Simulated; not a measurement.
# Molecular dynamics of ClF₃H₂Hf

Input file:

```yaml
crystal:
  periodic: [false, false, false]
  atoms:
    - { symbol: Hf, position_ang: [0.074702, 0.26682, -1.113837] }
    - { symbol: Cl, position_ang: [2.043168, -0.073278, 0.162397] }
    - { symbol: F, position_ang: [-0.058237, -1.069957, -2.479664] }
    - { symbol: F, position_ang: [-1.486664, 0.16347, -0.001191] }
    - { symbol: F, position_ang: [0.126869, 1.993596, -1.947086] }
    - { symbol: H, position_ang: [0.02351, -0.685574, 2.760316] }
    - { symbol: H, position_ang: [-0.723347, -0.594977, 2.618965] }
basis:
  gaussian: { orbitals: def2-SVP }
hamiltonian:
  xc: blyp
  dispersion: d4
md:
  timestep: 0.5
  n_steps: 200
  ensemble: nve
  temperature: 300.0
  initial_velocities: maxwell_boltzmann
  seed: 10886
```

Command:

```bash
$ dft run input.yaml --threads 2 --pin off --max-ram 3072MiB --backend cpu --events-out ev --progress --plain --runs-dir out
```

It starts at the highest image of a converged band. Of that band: A vibrational analysis at the climbing image gives one clearly imaginary mode, 71i cm⁻¹, and a faint second one (30i cm⁻¹) that may be numerical noise or a soft torsion: probably a first-order saddle point.

Output, in part (step lines, the closing report, with atoms numbered from 0):

```
md step     0: t =     0.00 fs  T =   300.0 K  F+E_penalty+E_count = -22009.76837026 eV  E_kin = 0.193890 eV  conserved = -22009.57448027 eV  (28 SCF iters)
[... lines left out ...]
Total energy: -22009.70141995 eV, -808.8416084718 hartree
Atom 0 at     0.076359     0.263029    -1.100120 Å, force    -0.311348     0.421473    -0.519759 eV/Å
Atom 1 at     2.062459    -0.132189     0.061140 Å, force     0.457654    -0.077768     0.400852 eV/Å
Atom 2 at     0.011653    -1.002243    -2.526438 Å, force    -0.046033    -0.144671    -0.181654 eV/Å
Atom 3 at    -1.516011     0.064851    -0.057829 Å, force    -0.108809    -0.044982     0.223835 eV/Å
Atom 4 at     0.096453     2.029615    -1.866070 Å, force     0.011049    -0.154196     0.094919 eV/Å
Atom 5 at    -1.015970     0.922027     3.776925 Å, force     0.230145    -0.617837    -0.809337 eV/Å
Atom 6 at    -0.846543     0.444144     3.156699 Å, force    -0.232659     0.617982     0.791144 eV/Å
Dipole moment:     0.004048    -0.003832     0.076269 e Å
```

The steps, from the saved trajectory:

| time (fs) | T (K) | potential energy less start (eV) | conserved less start (meV/atom) |
| --- | --- | --- | --- |
| 0.0 | 300 | 0.000 | 0.00 |
| 3.0 | 281 | 0.013 | 0.03 |
| 6.0 | 218 | 0.054 | 0.12 |
| 9.0 | 190 | 0.072 | 0.10 |
| 12.0 | 174 | 0.081 | 0.03 |
| 15.0 | 163 | 0.089 | 0.04 |
| 18.0 | 157 | 0.093 | 0.11 |
| 21.0 | 170 | 0.085 | 0.11 |
| 24.0 | 213 | 0.056 | 0.02 |
| 27.0 | 219 | 0.052 | 0.00 |
| 30.0 | 179 | 0.079 | 0.09 |
| 33.0 | 143 | 0.102 | 0.14 |
| 36.0 | 131 | 0.109 | 0.08 |
| 39.0 | 140 | 0.104 | 0.01 |
| 42.0 | 141 | 0.103 | 0.05 |
| 45.0 | 146 | 0.101 | 0.12 |
| 48.0 | 180 | 0.078 | 0.08 |
| 51.0 | 199 | 0.065 | 0.02 |
| 54.0 | 173 | 0.083 | 0.04 |
| 57.0 | 119 | 0.117 | 0.12 |
| 60.0 | 83 | 0.141 | 0.11 |
| 63.0 | 88 | 0.137 | 0.02 |
| 66.0 | 96 | 0.132 | 0.01 |
| 69.0 | 100 | 0.130 | 0.10 |
| 72.0 | 129 | 0.112 | 0.13 |
| 75.0 | 175 | 0.081 | 0.07 |
| 78.0 | 202 | 0.063 | 0.00 |
| 81.0 | 181 | 0.078 | 0.05 |
| 84.0 | 140 | 0.104 | 0.12 |
| 87.0 | 134 | 0.108 | 0.08 |
| 90.0 | 149 | 0.098 | 0.02 |
| 93.0 | 161 | 0.090 | 0.05 |
| 96.0 | 170 | 0.085 | 0.12 |
| 99.0 | 192 | 0.070 | 0.11 |

All steps were run. The conserved energy stayed within 0.14 meV per atom of its start (net change 0.11 meV per atom), so the integration is sound. The temperature averaged 0.49 of the 300 K drawn at the start: a run that starts near a minimum puts about half its kinetic energy into the potential. A run of 0.1 ps of so small a system gives no equilibrium averages. The orbitals stay closed-shell, which can raise the energy where a bond breaks towards radicals; this wasn't checked here.

The step under study would form Hf1–H7, Cl2–H6 and break Hf1–Cl2, H6–H7. These pairs go: Hf1–H7 3.91 → 4.36 Å, Cl2–H6 3.35 → 4.94 Å, Hf1–Cl2 2.37 → 2.33 Å, H6–H7 0.77 → 0.80 Å. In the last frame they stand as before the step (other bonds may differ from the relaxed reactants and products). It ends as ClF3Hf + H2. Pairs count as bonded within 1.25 times the sum of covalent radii (0.12 Å more for H–H).

Last frame:

```xyz
7
Properties=species:S:1:pos:R:3
Hf 0.076 0.263 -1.100
Cl 2.062 -0.132 0.061
F 0.012 -1.002 -2.526
F -1.516 0.065 -0.058
F 0.097 2.030 -1.866
H -1.016 0.922 3.777
H -0.847 0.444 3.157
```

Run time: 6.3 min on 2 threads of Arm Neoverse V2, on a shared host, peak memory 0.19 GiB.
